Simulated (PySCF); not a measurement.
# Broadened absorption spectrum of C5H7BF2S

Species: C5H7BF2S.
SMILES: `[C@@H]1(B(F)F)CCC(=S)C1`

The calculation used TDDFT PBE0/def2-SVPD, vertical, gas phase, core orbitals frozen in the response (PySCF). The structure is a single PBE0-D3(BJ)/def2-SVP conformer in the gas phase; no vibrational or solvent corrections.

Broadening: Gaussians 0.3 eV wide at half height, area fixed by f = 4.319×10⁻⁹ ∫ε dν̃. The width is an assumption, not a result. The curve ends short of the highest state used, and states not computed would add to its high-energy end.

(E (eV), ε (L mol⁻¹ cm⁻¹)): (2.06, 0), (2.22, 0), (2.38, 2), (2.54, 3), (2.70, 1), (2.87, 0), (3.03, 0), (3.19, 0), (3.35, 0), (3.51, 0), (3.67, 0), (3.84, 0), (4.00, 0), (4.16, 0), (4.32, 0), (4.48, 0), (4.64, 0), (4.81, 0), (4.97, 7), (5.13, 202), (5.29, 2269), (5.45, 14053), (5.61, 25765), (5.78, 9957)

**Question.** Locate the maxima and give the states behind the curve.

**Answer.** 222 nm (5.60 eV), ε about 26000, made up of S3 (94%) (ε in L mol⁻¹ cm⁻¹; maxima over ε = 5, shares over 10%). The states used: S1 2.51 eV (f 0.0000); S2 5.37 eV (f 0.011); S3 5.59 eV (f 0.272); S4 5.71 eV (f 0.021); S5 6.34 eV (f 0.037); S6 6.38 eV (f 0.011).

**Question.** Coming from long wavelengths, where does ε first pass 100 L mol⁻¹ cm⁻¹?

**Answer.** At about 244 nm (5.09 eV), 2.58 eV above S1.

**Question.** On this curve, what absorbance would a 10⁻⁴ mol/L sample give at 248 nm over a 1 cm path?

**Answer.** 248 nm is 4.999 eV, where ε is about 15 L mol⁻¹ cm⁻¹, so A = ε c l ≈ 0.0015 (Beer–Lambert, with the gas-phase spectrum and the assumed width).

**Question.** What would ε be at 5.60 eV, the highest of these maxima, with half the width (0.15 eV)?

**Answer.** About 49400 L mol⁻¹ cm⁻¹ against 25900, a factor of about 1.9; a lone state at its own centre would give exactly 2.

Timing: the TDDFT PBE0/def2-SVPD run behind this (16 atoms in its input) needed 70 s of wall time on one thread (processor not recorded).
